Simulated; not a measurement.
Reactions of C$_{2}$H$_{5}$BrSn, SMILES `C[CH2][Sn][Br]`.

Program: an electronic-structure code. Geometries: PBE0-D4/def2-TZVP. ΔE: electronic, gas phase. CCSD(T)/CBS is the MP2 limit (def2-TZVPP, def2-QZVPP) plus CCSD(T) − MP2 in def2-TZVPP, frozen cores. This one scheme is used for every species, atoms too. Functionals use def2-TZVPP. B3LYP here is the variant with VWN-RPA as its local correlation; programs differ in this. No spin–orbit coupling; open shells (•) take unrestricted orbitals. Spin–orbit coupling would lower the free atoms: a little for C; clearly for Br; strongly for Sn. def2 core potentials past Kr. For Br, I, Sn outer-core shells are correlated without core-valence functions, so the limit isn't a true one: a few kJ/mol of doubt a bond, and 10 to 20 or more in all where bonds break to atoms. Scalar relativity is left out up to krypton. Each species was taken in one conformer, which may not be the lowest.

```csv
reaction,B3LYP-D4 (kJ/mol)
`C[CH2][Sn][Br]` + HCl → `C[CH2][Sn][Cl]` + HBr,14
`C[CH2][Sn][Br]` → Br• + 2 C• + 5 H• + Sn•,3108
`C[CH2][Sn][Br]` + H–F → `[F][Sn][Br]` + `CC`,-151
`C[CH2][Sn][Br]` + H–F → `C[CH2][Sn][F]` + HBr,47
`C[CH2][Sn][Br]` + H₂O → `C[CH2][Sn][OH]` + HBr,88
`C[CH2][Sn][Br]` + NH₃ → `C[CH2][Sn][NH2]` + HBr,113
`C[CH2][Sn][Br]` + `[OH][AlH][I]` → `[OH][Sn][Br]` + `C[CH2][AlH][I]`,48
`C[CH2][Sn][Br]` + H₂O → `[OH][Sn][Br]` + `CC`,-106
`C[CH2][Sn][Br]` → `[CH3][Sn][Br]` + `[CH2]` (triplet),416
`C[CH2][Sn][Br]` + H₂ → `[CH3][Sn][Br]` + CH₄,-82
```

(1) Give the CCSD(T)/CBS values in the same order. (Estimate.)

Largest T1 diagnostic: 0.016, for `C[CH2][Sn][OH]`.

## Answers

(1) The calculation gave: 17, 3125, -135, 55, 91, 111, 51, -96, 425, -78 kJ/mol.

Wall-clock times of runs on species here (2 to 11 atoms): PBE0-D4/def2-TZVPP single point (19 runs), 0.05 to 8.5 s each on 2 to 4 threads; PBE0-D4/def2-TZVP vibrational analysis (18 runs), 0.15 s to 2.4 min each on 2 to 4 threads, plus one NVIDIA H100 GPU for one of the runs. They ran on various AMD EPYC, Arm Neoverse and Intel Xeon processors (where recorded). Some hosts and some GPUs were shared, so the times are rough. The program was a development build.
